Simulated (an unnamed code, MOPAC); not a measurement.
adamantane-like cage (HSn)3(benzylSn)O6, neutral singlet in the gas phase. In the def2 sets core potentials replace the inner electrons of Sn.

Z-matrix (Å, degrees):
```
Sn
O 1 1.9990
Sn 2 1.9912 1 118.72
O 3 1.9943 2 104.94 1 54.38
Sn 4 1.9945 3 118.42 2 -54.82
O 5 1.9892 4 104.89 3 54.76
O 3 1.9949 2 104.54 1 -55.38
Sn 7 1.9945 3 118.33 2 54.86
O 8 1.9931 7 104.83 3 -54.81
O 8 1.9942 9 104.97 1 -54.89
H 3 1.7003 2 114.20 1 179.68
H 5 1.7006 6 114.51 1 -179.53
H 8 1.7006 9 114.03 1 179.99
C 1 2.1617 2 115.22 3 -174.24
H 14 1.0977 1 107.46 2 -63.43
H 14 1.0995 15 108.94 1 112.59
C 14 1.5007 15 113.07 16 126.46
C 17 1.4031 14 120.69 15 11.37
H 18 1.0931 17 119.46 14 -0.64
C 18 1.3968 19 119.82 17 179.97
H 20 1.0925 18 119.67 19 -0.19
C 20 1.3967 21 120.16 18 -179.94
H 22 1.0924 20 120.22 21 0.03
C 22 1.3986 23 120.23 20 -179.67
H 24 1.0925 22 120.09 23 0.25
C 24 1.3946 25 119.60 22 -179.62
H 26 1.0928 24 119.94 25 1.62
```
Charge 0, multiplicity 1.

All levels are single points at this geometry (B3LYP-D3(BJ)/def2-SVP); Pople sets use spherical d functions. Orbital energies aren't observables, and empty levels follow the basis.

| level | HOMO (eV) | LUMO (eV) | gap (eV) | dipole (D) | vertical IE, Delta-SCF (eV) |
|---|---|---|---|---|---|
| B3LYP-D3(BJ)/def2-SVP in the unnamed code | -6.71 | -2.05 | 4.66 | 1.44 | – |
| CAM-B3LYP-D3(BJ)/def2-SVP in the unnamed code | -8.07 | -0.79 | 7.28 | 1.28 | – |
| PBE-D3(BJ)/def2-SVP in the unnamed code | -5.98 | -2.63 | 3.35 | 1.46 | – |
| AM1 in MOPAC | -8.12 | 0.14 | 8.26 | 1.44 | – |
| PM3 in MOPAC | -9.28 | -1.63 | 7.65 | 0.91 | – |
| PM6 in MOPAC | -8.99 | -0.86 | 8.13 | 0.66 | – |
| PM7 in MOPAC | -8.71 | 0.60 | 9.30 | 1.40 | – |

The unnamed code is an electronic-structure program.
